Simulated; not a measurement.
Reaction (formal exchange of groups at a B–C bond): `CCCBO` + `C[C](=O)[GaH2]` → `O[BH][GaH2]` + `CCCC(C)=O`

Computed with an electronic-structure code on PBE0-D4/def2-TZVP structures; ΔE is electronic, products minus reactants. CCSD(T)/CBS is the MP2 limit (def2-TZVPP, def2-QZVPP) plus CCSD(T) − MP2 in def2-TZVPP, frozen cores. Functionals use def2-TZVPP. For Ga outer-core shells are correlated without core-valence functions, which leaves a few kJ/mol of doubt a bond. Scalar relativity is left out up to krypton. Each species was taken in one conformer, which may not be the lowest.

```csv
level,ΔE (eV)
r2SCAN-D4,0.29
ωB97X-V,0.18
```

Problem. What does CCSD(T)/CBS give? (An estimate is asked.)

Solution. Computed: +0.23 eV. The listed levels differ from it by 0.06, -0.05 eV.

Largest T1 diagnostic among the species: 0.017.

The D4 term adds −0.03 eV with B3LYP and −0.02 eV with PBE0; it sums over pairs of atoms, weighted by their polarisabilities, and B3LYP, whose exchange is more repulsive, gets the larger term. From PBE to PBE0 (25 % exact exchange), in def2-TZVPP and without D4, ΔE moves by −0.08 eV.

B3LYP here is the variant with VWN-RPA as its local correlation; programs differ in this.

CCSD(T)/CBS has its own doubt, a few kJ/mol and more with outer-core shells, so smaller differences from it don't rank the levels.

Wall-clock times of runs on species here (7 to 16 atoms): PBE0-D4/def2-TZVPP single point (4 runs), 3.1 to 7.5 s each on 2 to 4 threads, plus one NVIDIA H100 GPU for one of the runs; PBE0-D4/def2-TZVP vibrational analysis (2 runs), 2.5 to 2.6 min each on 2 threads. They ran on various AMD EPYC, Arm Neoverse and Intel Xeon processors. The hosts and some GPUs were shared, so the times are rough. The program was a development build.
